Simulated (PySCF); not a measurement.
Someone meant to run CASSCF(8,7)/STO-3G (PySCF) on C₂H₅BBrFO (SMILES CCOB(F)Br), singlet, at a GFN2-xTB geometry.

The PySCF input:
```python
from pyscf import gto, scf, mcscf
import numpy

mol = gto.Mole()
mol.atom = '''
    B    -0.05680950   -0.69704600    0.61954673
    F     0.41402336   -1.60690306    1.45495476
    Br    1.01097497    0.83953746    0.33789736
    O    -1.22421993   -0.91588072    0.06013825
    C    -1.89994439   -0.09613990   -0.88395362
    C    -1.47530487   -0.43957739   -2.30434982
    H    -2.96504593   -0.29410139   -0.73811671
    H    -1.69508243    0.96057327   -0.67364313
    H    -1.64053068   -1.49605602   -2.50050510
    H    -2.05912839    0.14818846   -3.00636919
    H    -0.42124435   -0.21370841   -2.45138550
'''
mol.basis = 'sto-3g'
mol.verbose = 3
mol.build()

mf = scf.RHF(mol)
mf.kernel()
mc = mcscf.CASSCF(mf, 7, 9)
mc.fix_spin_(ss=0.0)
mc.kernel()
occ = numpy.linalg.eigvalsh(mc.fcisolver.make_rdm1(mc.ci, mc.ncas, mc.nelecas))[::-1]
ss = mc.fcisolver.spin_square(mc.ci, mc.ncas, mc.nelecas)[0]
print('natural occupations', occ.round(4), ' <S^2>', round(ss, 4))
```

What the program printed (banner, timings and long lists left out):

```
converged SCF energy = -2818.81709647778
Traceback (most recent call last):
  File "input.py", line 26, in <module>
  File "site-packages/pyscf/mcscf/mc1step.py", line 870, in kernel
  File "site-packages/pyscf/mcscf/casci.py", line 875, in check_sanity
  File "site-packages/pyscf/mcscf/casci.py", line 825, in ncore
AssertionError
```

**Question.** Why isn't this the intended calculation, and what should change?

**Answer.** The active electrons leave an odd number for the core. The run stops with an error: `AssertionError`. Mend: 8 active electrons.
```diff
 mf.kernel()
-mc = mcscf.CASSCF(mf, 7, 9)
+mc = mcscf.CASSCF(mf, 7, 8)
 mc.fix_spin_(ss=0.0)
```
The mended run converges to -2818.86633 Eh.
